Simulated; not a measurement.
Reaction (formal exchange of groups at the Sb–C bond): `[OH][SbH][CH2][SiH3]` + `C=CBr` → `[OH][SbH][Br]` + `C=CC[SiH3]`

Isolated molecules relaxed with PBE0-D4/def2-TZVP; ΔE leaves out vibrations. CCSD(T)/CBS is the MP2 limit (def2-TZVPP, def2-QZVPP) plus CCSD(T) − MP2 in def2-TZVPP, frozen cores. DFT in def2-TZVPP. Elements past krypton have def2 core potentials. For Br, Sb outer-core shells are correlated without core-valence functions, which leaves a few kJ/mol of doubt a bond. Scalar relativity is left out up to krypton. One conformer a species, not always the lowest.

```tsv
level	ΔE (kcal/mol)	difference from CCSD(T)/CBS
CAM-B3LYP-D4	-30.3	-1.9
ωB97X-V	-29.2	-0.8
ωB97M-V	-29.0	-0.6
PBE-QIDH	-29.0	-0.6
BLYP	-31.3	-2.9
r2SCAN0	-30.7	-2.3
HF/def2-SVP	-33.9	-5.5
MP2/def2-SVP	-30.2	-1.8
CCSD/def2-SVP	-30.6	-2.2
HF/def2-QZVPP	-34.3	-5.9
CCSD(T)/CBS	-28.4	0
```

Largest T1 diagnostic among the species: 0.014.

From BLYP to BHLYP (50 % exact exchange), in def2-TZVPP and without D4, ΔE moves by −1.0 kcal/mol. Leaving LDA and LC-ωPBE aside and taking each functional with its dispersion term where it has one, the values, not all of them listed here, spread over 2.3 kcal/mol, from BHLYP-D4 to PBE-QIDH. LDA lies +0.8 kcal/mol from PBE without D4.

CCSD(T)/CBS has its own doubt, a few kJ/mol and more with outer-core shells, so smaller differences from it don't rank the levels.

Wall-clock times of runs on species here (5 to 12 atoms): LC-wPBE/def2-TZVPP single point (4 runs), 1 to 3.4 s each; CCSD(T)/def2-SVP single point (4 runs), 1.1 to 8 s each; wB97M-V/def2-TZVPP single point (4 runs), 4 to 15 s each; PBE0-D4/def2-TZVP vibrational analysis (4 runs), 29 s to 3.1 min each. They ran on 2 to 4 threads of various Arm Neoverse processors. The hosts were shared, and the program was a development build.
